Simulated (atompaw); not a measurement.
# PBE PAW (atompaw) dataset for platinum (Pt), scalar-relativistic all-electron reference.

- Element: platinum (Pt)
- Generator: atompaw 4.2.0.5
- Type: PAW
- Functional: PBE
- Relativity: scalar-relativistic
- Frozen core: [Kr] 4d10 4f14 5s2
- Valence charge: 16
- Reference configuration: 5p6 5d10 6s0 6p0
- Partial waves: 6s (bound, empty): rc 2.00 bohr; 6s channel at 0.4 Ry: rc 1.85 bohr; 5p (bound): rc 2.00 bohr; 6p (bound, empty): rc 2.00 bohr; 5d (bound): rc 2.00 bohr; 5d channel at 4.65 Ry: rc 2.00 bohr
- Local potential: bessel scheme, radius 1.40 bohr
- Core correction: smooth core density matched at 1.75 bohr
- Augmentation charge: sinc compensation charge, radius 1.45 bohr; PAW radius 2.00 bohr; waves and projectors: custom polynom2 7 10 vanderbiltortho

All-electron outer shells of the reference configuration (PBE, scalar-relativistic, ld1.x):

```csv
shell,level (eV),outermost node (bohr),outermost maximum (bohr)
5s,-99.40,0.49,0.87
4f,-67.59,–,0.38
5p,-53.73,0.53,0.98
6s,-4.89,1.15,2.44
5d,-4.46,0.57,1.28
6p,-0.56,1.37,4.03
```

Problem. Estimate the cutoffs (Ry, on a coarse ladder) from which the occupation-weighted sum of valence levels, in a spherical-Bessel basis at the reference potential, stays within 10 and 1 mRy of its value at 400 Ry.

Solution. 25 Ry and 60 Ry.

Problem. What does a ghost test show?

Solution. Ghost state, extra bound levels that the all-electron valence spectrum of the same l lacks: s at -34.5 eV. A true bound ghost makes a file unfit for plane-wave use.

Problem. Is the overlap operator S = 1 + Σ q|β⟩⟨β| positive definite (Bessel basis up to 400 Ry)?

Solution. Yes: its lowest eigenvalue is 0.04 (s channel).

The atompaw run behind this took 21 s of wall time on one thread (processor not recorded).
